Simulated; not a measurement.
Program: an electronic-structure code. Geometries: PBE0-D4/def2-TZVP. ΔE: electronic, gas phase. CCSD(T)/CBS is the MP2 limit (def2-TZVPP, def2-QZVPP) plus CCSD(T) − MP2 in def2-TZVPP, frozen cores. DFT in def2-TZVPP. Each species was taken in one conformer, which may not be the lowest.

Reaction (redistribution): `[SiH3][O][AlH][SiH3]` + `CNBO` → `C[NH][AlH][O][SiH3]` + `OB[SiH3]`

**Question.** Is it downhill or uphill in electronic energy at CCSD(T)/CBS, and by how much? (Estimate.)

**Answer.** Computed: Uphill: ΔE = +54.7 kJ/mol.

**Question.** What do these levels give: r2SCAN-D4, PBE0-D4, ωB97X-V, PBE, r2SCAN, PBE0, HF/def2-TZVPP, MP2/def2-TZVPP, CCSD(T)/def2-TZVPP, MP2/def2-QZVPP, SCS-MP2/def2-QZVPP, MP2/CBS(def2)? (Best estimate.)

**Answer.** The program gave: r2SCAN-D4 58.9, PBE0-D4 65.6, ωB97X-V 56.5, PBE 66.1, r2SCAN 59.4, PBE0 67.0, HF/def2-TZVPP 58.5, MP2/def2-TZVPP 52.8, CCSD(T)/def2-TZVPP 55.2, MP2/def2-QZVPP 52.3, SCS-MP2/def2-QZVPP 50.7, MP2/CBS(def2) 52.4 kJ/mol.

Largest T1 diagnostic among the species: 0.014.

In def2-TZVPP, CCSD(T) changes the Hartree–Fock value by −3.3 kJ/mol (the triples alone add −0.2 kJ/mol) and MP2 changes it by −5.7 kJ/mol.

Wall times of runs on species here (8 to 13 atoms): PBE0-D4/def2-TZVPP single point (4 runs), 1.1 to 4.2 s each on 2 to 4 threads; PBE0-D4/def2-TZVP vibrational analysis (2 runs), 44 to 57 s each on 2 threads. They ran on various AMD EPYC and Arm Neoverse processors. The hosts were shared, and the program was a development build.
